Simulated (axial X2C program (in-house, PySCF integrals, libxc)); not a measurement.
Ω levels of LrI⁺ from open-shell CI on d0 s1 p(π)0

Computed with an axial X2C code built on PySCF integrals: two-component X2C with atomic mean-field Coulomb and Gaunt terms, basis Lr dyall-v3z, I dyall-v3z (cores contracted in-house). Orbitals come from Hartree–Fock averaged over the configuration Lr d0 s1 p(π)0; CI then distributes these electrons over the d, s, p(π) shells of Lr.

R = 2.773 Å (near the minimum of the configuration average).

Lowest levels of this model:

```json
{"Ω": "1/2", "energy (cm⁻¹)": "0", "g∥": "1.98", "configuration": "100% s1"}
{"Ω": "3/2", "energy (cm⁻¹)": "17755", "g∥": "2.09", "configuration": "100% d1"}
{"Ω": "1/2", "energy (cm⁻¹)": "18726", "g∥": "0.60", "configuration": "100% d1"}
{"Ω": "5/2", "energy (cm⁻¹)": "20395", "g∥": "6.00", "configuration": "100% d1"}
{"Ω": "3/2", "energy (cm⁻¹)": "23171", "g∥": "3.91", "configuration": "100% d1"}
{"Ω": "1/2", "energy (cm⁻¹)": "24168", "g∥": "1.30", "configuration": "100% d1"}
```

g∥ is the magnitude of 2⟨Lz + ge Sz⟩ for the +Ω component.

Problem. From Ω and g∥ of the lowest level, whose 2⟨Lz + ge Sz⟩ is positive, find ⟨Sz⟩ and ⟨Lz⟩ (ge = 2.0023).

Solution. Ω = ⟨Lz⟩ + ⟨Sz⟩ = 1/2 and ⟨Lz⟩ + ge⟨Sz⟩ = 0.990, so ⟨Sz⟩ = 0.49 and ⟨Lz⟩ = 0.01.

Occupations of the active spinors in the lowest level by ω, shell by shell in order of energy: -5/2: 0.00; -3/2: 0.00 0.00 0.00; -1/2: 0.00 0.00 0.00 0.00; 1/2: 0.00 0.00 1.00 0.00; 3/2: 0.00 0.00 0.00; 5/2: 0.00. The leading determinant has weight 1.00 among 4.

This point took 3.7 s on 1 thread of Arm Neoverse V1, on a shared host.

There is no dynamic correlation: spin–orbit spacings and, for f shells, spacings inside one term are the most reliable numbers, splittings between terms come out too wide, and energies between configurations are not reliable, so the lowest level need not be the ground state of the molecule. For d shells the ligand-field splittings (σ, π, δ) and their order can be off by a thousand cm⁻¹ or more. At most 6 roots were kept for each Ω > 0 (twice that for Ω = 0) within 3.2 eV of the lowest, so higher up levels can be missing between those listed; levels with Ω > 0 are doubly degenerate and listed once, Ω = 0 levels singly. States that fill the shells left empty in the average are placed too high.
